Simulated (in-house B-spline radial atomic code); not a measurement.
RPA and G0W0 for Hs²⁺, [Rn] 5f14 6d5 7s1, highest spin, as one setting changes: the highest l of the empty states. Start: Hartree-Fock. A dash marks a level of low quasi-particle weight. Computed with an all-electron radial atomic-structure program (B-spline basis): all electrons, scalar-relativistic (spin-free one-electron X2C), finite nucleus, each spin shell either full or empty, empty states to the listed l with an (l + 1/2)⁻⁴ tail; G0W0 by contour deformation at full frequency.

Without the two-electron picture change, the correlation of inner shells comes somewhat too large for so heavy an element.

RPA overbinds a lone outer s electron by self-correlation, and G0W0 tends to as well.

```json
{"highest l of the empty states": "5", "RPA summed (Eh)": "-8.0619", "RPA extrapolated (Eh)": "-9.7841", "G0W0 level (eV)": "7s up -29.677"}
{"highest l of the empty states": "6", "RPA summed (Eh)": "-8.7109", "RPA extrapolated (Eh)": "-9.8254", "G0W0 level (eV)": "7s up -29.683"}
{"highest l of the empty states": "7", "RPA summed (Eh)": "?", "RPA extrapolated (Eh)": "?", "G0W0 level (eV)": "?"}
{"highest l of the empty states": "8", "RPA summed (Eh)": "-9.2742", "RPA extrapolated (Eh)": "-9.7667", "G0W0 level (eV)": "7s up -29.680"}
{"highest l of the empty states": "9", "RPA summed (Eh)": "-9.3983", "RPA extrapolated (Eh)": "-9.7335", "G0W0 level (eV)": "7s up -29.677"}
{"highest l of the empty states": "10", "RPA summed (Eh)": "?", "RPA extrapolated (Eh)": "?", "G0W0 level (eV)": "?"}
{"highest l of the empty states": "11", "RPA summed (Eh)": "-9.5251", "RPA extrapolated (Eh)": "-9.6914", "G0W0 level (eV)": "7s up -29.674"}
```

(1) What belongs in the row for 7?

(2) What belongs in the row for 10?

## Answers

(1) RPA summed (Eh): -9.0666; RPA extrapolated (Eh): -9.7936; G0W0 level (eV): 7s up -29.687.

(2) RPA summed (Eh): -9.4756; RPA extrapolated (Eh): -9.71; G0W0 level (eV): 7s up -29.675.

Timing: 7 timed runs behind this took 14 to 29 s of wall time each (median 21 s), on one thread of Arm Neoverse N1. The hosts were shared, so the times are rough.
